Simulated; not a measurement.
Consider the ligand exchange at the Sn–C bond: `[CH3][SnH2][CH2][AlH2]` + H₂Se → `[CH3][SnH2][SeH]` + `[CH3][AlH2]`.

Program: an electronic-structure code. Geometries: PBE0-D4/def2-TZVP. ΔE: electronic, gas phase. CCSD(T)/CBS is the MP2 limit (def2-TZVPP, def2-QZVPP) plus CCSD(T) − MP2 in def2-TZVPP, frozen cores. This one scheme is used for every species. DFT in def2-TZVPP. def2 core potentials past Kr. For Se, Sn outer-core shells are correlated without core-valence functions, which leaves a few kJ/mol of doubt a bond. Scalar relativity is left out up to krypton. Each species was taken in one conformer, which may not be the lowest.

`[CH3][SnH2][CH2][AlH2]`:

```xyz
13

C     1.443   -0.300    1.799
Sn   -0.467   -0.297    0.839
C    -0.247   -0.575   -1.293
Al   -0.928    1.056   -2.079
H     1.923   -1.270    1.662
H     2.074    0.473    1.359
H     1.333   -0.104    2.866
H    -1.211    1.244    1.078
H    -1.510   -1.482    1.499
H     0.818   -0.748   -1.466
H    -0.806   -1.475   -1.555
H    -2.465    1.175   -2.463
H     0.042    2.304   -2.246
```

H₂Se:

```xyz
3

Se    0.456   -0.035   -0.510
H     0.552   -0.015    0.954
H    -1.007    0.050   -0.445
```

`[CH3][SnH2][SeH]`:

Cartesian coordinates in Å:
```
C 0.488 0.565 1.174
Sn -0.191 0.315 -0.836
Se -0.071 -2.141 -1.470
H 1.505 0.187 1.261
H -0.160 0.008 1.850
H 0.468 1.621 1.447
H -1.802 0.860 -1.013
H 0.833 1.092 -1.959
H -1.070 -2.508 -0.457
```

`[CH3][AlH2]`:

```xyz
7

C    -0.846   -0.152   -0.248
Al    1.000    0.149    0.304
H    -1.497   -0.420    0.588
H    -1.255    0.770   -0.681
H    -0.933   -0.924   -1.018
H     1.334    0.660    1.772
H     2.197   -0.083   -0.716
```

```json
{"level": "PBE0-D4", "ΔE (kcal/mol)": "-20.8"}
{"level": "ωB97M-V", "ΔE (kcal/mol)": "-20.2"}
{"level": "CCSD/def2-TZVPP", "ΔE (kcal/mol)": "-18.8"}
{"level": "MP2/def2-QZVPP", "ΔE (kcal/mol)": "-19.5"}
```

Question: What does CCSD(T)/CBS give? (Estimate.)

Answer: the program gave: -19.5 kcal/mol. The listed levels differ from it by -1.3, -0.7, 0.7, 0.0 kcal/mol.

Largest T1 diagnostic among the species: 0.011.

The D4 term adds +0.9 kcal/mol with B3LYP and +0.5 kcal/mol with PBE0; it sums over pairs of atoms, weighted by their polarisabilities, and B3LYP, whose exchange is more repulsive, gets the larger term. In def2-TZVPP, CCSD(T) changes the Hartree–Fock value by +5.8 kcal/mol (the triples alone add +0.7 kcal/mol) and MP2 changes it by +5.3 kcal/mol.

B3LYP here is the variant with VWN-RPA as its local correlation; programs differ in this.

CCSD(T)/CBS has its own doubt, a few kJ/mol and more with outer-core shells, so smaller differences from it don't rank the levels.

Wall-clock times of runs on species here (3 to 13 atoms): PBE0-D4/def2-TZVPP single point (4 runs), 0.56 to 3.8 s each on 2 to 4 threads; B97M-V/def2-TZVPP single point (3 runs), 2.3 to 8 s each on 2 to 4 threads; PBE0-D4/def2-TZVP relaxation (4 runs), 3.7 s to 1.8 min each on 2 to 4 threads; MP2/def2-QZVPP single point (2 runs), 20 to 28 s each on 4 threads; CCSD(T)/def2-TZVPP single point (4 runs), 1.4 s to 4.4 min each on 2 to 4 threads; CCSD(T)/def2-QZVPP single point (2 runs), 7.5 s to 6.2 min each on 2 threads. They ran on AMD EPYC 7R13 or Arm Neoverse V1 (where recorded). Some hosts were shared with other jobs. The program was a development build.
